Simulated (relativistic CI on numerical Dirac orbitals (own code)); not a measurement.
Ac V: computed level list

These numbers are calculated, not measured: Dirac-Coulomb-Breit CI, KLI orbitals optimised for each configuration, a model potential for QED, valence Slater integrals scaled by 0.85, P86 correlation energy added to each configuration (own radial code, finite nucleus).

CI space (outside the closed core [Xe] 4f14 5d10): 6s²6p⁵, 6s²6p⁴6d, 6s6p⁶, 6s²6p⁴5f, 6s²6p⁴6f, 6s²6p⁴7s, 6s6p⁵6d, 6s²6p⁴7p, 6s²6p³5f6d, 6s²6p⁴7d, 6s6p⁵6f, 6s²6p⁴8s. Double excitations out of closed p, d and f shells are left out; levels of such configurations are missing from the list, as are those of other unlisted configurations, and high levels can miss mixing partners.

The lowest level is 6s²6p⁵ ²P°3/2, with 99 % of that term; Hund's rules for 6s²6p⁵ give ²P° with J = 3/2, in agreement.

```csv
No.,Configuration,Term,J,E (cm⁻¹),%,Next component (%),Landé g,Lifetime (s)
1,6s²6p⁵,²P°,3/2,0.0,99,1 6s²6p⁴5f ²P°,1.334,
2,6s²6p⁵,²P°,1/2,59242.2,98,2 6s²6p⁴5f ²P°,0.665,2.59e-04
3,6s²6p⁴5f,⁴F°,5/2,148442.2,51,31 ²F°,1.017,8.33e-02
4,6s²6p⁴5f,⁴F°,7/2,149422.0,62,16 ²F°,1.184,2.28e-03
5,6s²6p⁴5f,²D°,3/2,150896.4,41,34 ⁴F°,0.761,5.77e-03
6,6s²6p⁴5f,⁴F°,9/2,151940.4,58,23 ⁴G°,1.251,3.24e+00
7,6s²6p⁴6d,⁴D,3/2,154117.5,41,29 ²D,1.185,2.99e-08
8,6s²6p⁴6d,⁴D,5/2,154990.0,54,17 ²D,1.276,
9,6s²6p⁴6d,²P,1/2,155699.3,38,34 ⁴P,1.325,2.51e-09
10,6s²6p⁴5f,⁴G°,11/2,156390.0,71,29 ²H°,1.220,2.00e+00
11,6s²6p⁴5f,⁴D°,1/2,156459.3,69,30 ²P°,0.202,4.60e-05
12,6s²6p⁴5f,²G°,9/2,157053.8,52,31 ²H°,1.061,1.04e+01
13,6s²6p⁴6d,⁴D,7/2,157769.9,49,29 ⁴F,1.300,
14,6s²6p⁴6d,²P,1/2,161856.6,34,29 ²S,1.579,3.84e-10
15,6s²6p⁴5f,⁴D°,3/2,162006.3,34,34 ²P°,1.114,1.61e-05
16,6s²6p⁴6d,⁴F,9/2,162094.6,72,27 ²G,1.273,1.70e-06
17,6s²6p⁴6d,²F,7/2,162684.4,57,26 ²G,1.107,2.27e-06
18,6s²6p⁴5f,²F°,5/2,162957.4,46,31 ⁴D°,1.073,1.71e-05
19,6s²6p⁴5f,²F°,7/2,167959.4,48,31 ²G°,1.078,7.72e-06
20,6s²6p⁴6d,²D,3/2,169631.0,51,25 ⁴P,1.076,1.16e-09
21,6s²6p⁴5f,²F°,7/2,174219.4,51,20 ⁴D°,1.151,5.19e-06
22,6s²6p⁴5f,²F°,5/2,174391.8,41,32 ⁴G°,0.858,5.08e-06
23,6s²6p⁴6d,²D,5/2,177687.6,36,27 ⁴P,1.256,1.31e-09
24,6s²6p⁴6d,²D,3/2,181556.7,35,24 ⁴F,0.935,1.73e-10
25,6s²6p⁴6d,²D,5/2,186310.7,37,27 ⁴F,1.166,8.99e-11
26,6s²6p⁴7s,⁴P,5/2,188420.8,58,20 ²D,1.404,1.14e-10
27,6s²6p⁴7s,²P,3/2,193454.7,52,23 ²D,1.246,5.05e-11
28,6s6p⁶,²S,1/2,198195.1,39,31 6s²6p⁴6d ⁴P,2.054,5.27e-10
29,6s²6p⁴5f,⁴F°,3/2,202076.8,65,25 ²D°,0.572,3.71e-06
30,6s²6p⁴7s,²S,1/2,204144.1,49,29 ⁴P,2.038,1.63e-10
```

Energies count from the lowest computed level; ° marks odd parity; lifetimes are radiative, by E1, M1, E2 decay to levels of this space only; some are left blank where a channel outside the calculation adds to the decay or the decay crosses a small, uncertain gap.

The mean weight of the leading LS term, summed over parents, in these 30 levels is 53 %, and that of the leading jj configuration (from the same eigenvectors) 79 %, so jj coupling describes them better and the LS labels are nominal.

At this charge configurations can still be misplaced by up to about 7 % of their energy. Levels and lines within the n = 5 or 6 shells can be off by up to 10 % or somewhat more, and those that change n by about 2 %, since core polarisation is missing. Levels that differ in their count of f electrons can be misplaced by several ten thousand cm⁻¹, since the correlation energy of f electrons is missing or only estimated; rates across such gaps can be off by orders of magnitude.

LS names give the leading component of a level, which can be under half, so a name can repeat, a term be missing and a line seem to break the LS rules.

Cost: the calculation behind this took 1.8 s (wall time) on one thread of Intel Xeon Platinum 8375C (Ice Lake). The host was shared with other jobs, which can slow a run.
